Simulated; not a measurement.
Reactions of `[OH][GaH][Br]`.

Calculated with an electronic-structure code (gas phase, PBE0-D4/def2-TZVP geometries, no zero-point term in ΔE). CCSD(T)/CBS adds triple-zeta CCSD(T) − MP2 to the extrapolated MP2 energy (def2 sets, frozen cores). This one scheme is used for every species, atoms too. Functionals use def2-TZVPP. B3LYP here is the variant with VWN-RPA as its local correlation; programs differ in this. Open shells (•) are unrestricted, without spin–orbit coupling. def2 core potentials past Kr. For Br, Ga, I outer-core shells are correlated without core-valence functions, so the limit isn't a true one: a few kJ/mol of doubt a bond, and 10 to 20 or more in all where bonds break to atoms. Scalar relativity is left out up to krypton. Each species was taken in one conformer, which may not be the lowest.

```tsv
reaction	CCSD(T)/CBS(def2) (kJ/mol)
`[OH][GaH][Br]` + `[OH]`• → `[OH][Ga][Br]`• + H₂O	?
`[OH][GaH][Br]` + `[SiH3]OC1=CS1` → `[SiH3][O][GaH][Br]` + `OC1=CS1`	-6
`[OH][GaH][Br]` + `O[SiH](O)[Si](F)(F)F` → `[OH][GaH][Si](F)(F)F` + `O[SiH](O)Br`	-1
`[OH][GaH][Br]` + `OC[SiH](F)CF` → `[OH][Ga]([OH])[Br]` + `C[SiH](F)CF`	?
`[OH][GaH][Br]` + H• → `[OH][Ga][Br]`• + H₂	-101
`[OH][GaH][Br]` + `[AlH2][CH2]CI` → `[OH][GaH][CH2][AlH2]` + `BrCI`	144
```

(1) Fill in the missing values. (An estimate is asked.)

Largest T1 diagnostic: 0.014, for `[OH][Ga][Br]`•.

Results:

(1) The program gave: `[OH][GaH][Br]` + `[OH]`• → `[OH][Ga][Br]`• + H₂O: -170.1 kJ/mol; `[OH][GaH][Br]` + `OC[SiH](F)CF` → `[OH][Ga]([OH])[Br]` + `C[SiH](F)CF`: -170.2 kJ/mol.

Wall times of runs on species here (2 to 12 atoms): PBE0-D4/def2-TZVPP single point (17 runs), 0.05 to 9 s each on 2 to 4 threads, plus one NVIDIA H100 GPU for one of the runs; PBE0-D4/def2-TZVP vibrational analysis (12 runs), 0.15 s to 5.5 min each on 2 to 4 threads. They ran on various AMD EPYC, Arm Neoverse and Intel Xeon processors (where recorded). Some hosts and some GPUs were shared with other jobs. The program was a development build.
